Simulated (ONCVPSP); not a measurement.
**Hardness and transferability of assorted potentials**

Generated with ld1.x 7.5 (TM, RRKJ, ultrasoft, PAW), atompaw 4.2 or ONCVPSP 4.0.1. The cutoff is in Ry: for ld1.x and atompaw files where the sum of valence levels is converged to 10 mRy in a Bessel basis, for ONCV files where the hardest occupied wave has 1 mHa per electron of residual kinetic energy. The error is the largest all-electron minus pseudo excitation energy over each file’s own test configurations (ionisations up to +4, promotions, holes and added fractions of an electron), all of which were solved. The labels leave out finer settings (local radius, basis sizes, second energies), which also bear on the numbers. Spin-polarised tests are not counted. The rows are a selection from randomly drawn settings: files with unsolved tests, undetermined cutoffs or missed reference levels are left out.

A true bound ghost makes a file unfit for plane-wave use even where its test errors are small: the radial tests pick states by their node count and pass the ghost by.

| element | potential | cutoff (Ry) | largest error (meV) | bound ghosts |
| --- | --- | --- | --- | --- |
| P | ONCV, PBEsol, non-relativistic, rc 0.90/0.75/0.75 (spd), local smoothed, core correction yes, reference 2s2 2p6 3s2 3p3, qcut 16.7/15.4/11.4, projectors 2/2/2 | 228 | +8.5 | none |
| Ge | ONCV, LDA (Perdew-Wang 92), non-relativistic, rc 1.20/1.05/0.60/1.30 (spdf), local smoothed, core correction yes, reference 3s2 3p6 3d10 4s2 4p2, qcut 12.4/14.1/18/9.3, projectors 2/2/2/2 | 618 | +37 | none |
| As | ONCV, LDA (Perdew-Wang 92), scalar-relativistic, rc 1.15/0.90/0.90 (spd), local smoothed, core correction yes, reference 3s2 3p6 3d10 4s2 4p3, qcut 9.5/19.2/17.3, projectors 2/2/3 | 247 | -2.9 | none |
| Se | ONCV, PW91, scalar-relativistic, rc 1.45/1.85/2.00 (spd), local smoothed, core correction no, reference 4s2 4p3, qcut 3.7/3.5/4.4, projectors 1/2/2 | 89 | -5.5 | none |
| Pm | ONCV, PBE, scalar-relativistic, rc 2.05/2.20/3.50 (spd), local smoothed, core correction yes, reference 5s2 5p6 5d1 6s0.5, qcut 6.7/5.9/4.9, projectors 2/2/2 | 28 | +12 | none |
| Ir | ONCV, LDA (Perdew-Zunger), scalar-relativistic, rc 1.85/1.15/2.00 (spd), local smoothed, core correction no, reference 5s2 5p6 5d7 6s2, qcut 6.1/8.7/6.8, projectors 2/3/2 | 72 | -23 | none |
| Cm | ONCV, PBE, scalar-relativistic, rc 2.35/2.45/3.45/1.00 (spdf), local f, core correction yes, reference 5f6 6s2 6p6 6d2 7s2, qcut 5.8/5.7/4.9/12.6, projectors 2/3/2/0 | 142 | -138 | s |
| No | ONCV, PBEsol, scalar-relativistic, rc 2.20/1.65/1.75/1.15 (spdf), local smoothed, core correction no, reference 5f14 6s2 6p6 7s1.75, qcut 6.1/4.3/5.8/17.6, projectors 2/1/1/2 | 196 | +48 | s, p, d |

Question: Fill in the row for Pu: ONCV, PBE, scalar-relativistic, rc 1.95/1.85/1.90/1.65 (spdf), local smoothed, core correction yes, reference 5f6 6s2 6p6 7s1, qcut 5.4/3.8/5.3/10.4, projectors 2/3/1/1.

Answer: cutoff 84 Ry, largest error +22 meV, bound ghosts: none.

Question: Fill in the row for Mg: ONCV, PBE, scalar-relativistic, rc 1.30/1.00/1.00 (spd), local smoothed, core correction no, reference 2s2 2p6 3s2, qcut 10.6/16.2/8.4, projectors 2/2/2.

Answer: cutoff 172 Ry, largest error -202 meV, bound ghosts: none.

Cost: 10 timed runs behind this took 3.7 to 8 s of wall time each (median 4.5 s), on one thread (processor not recorded).
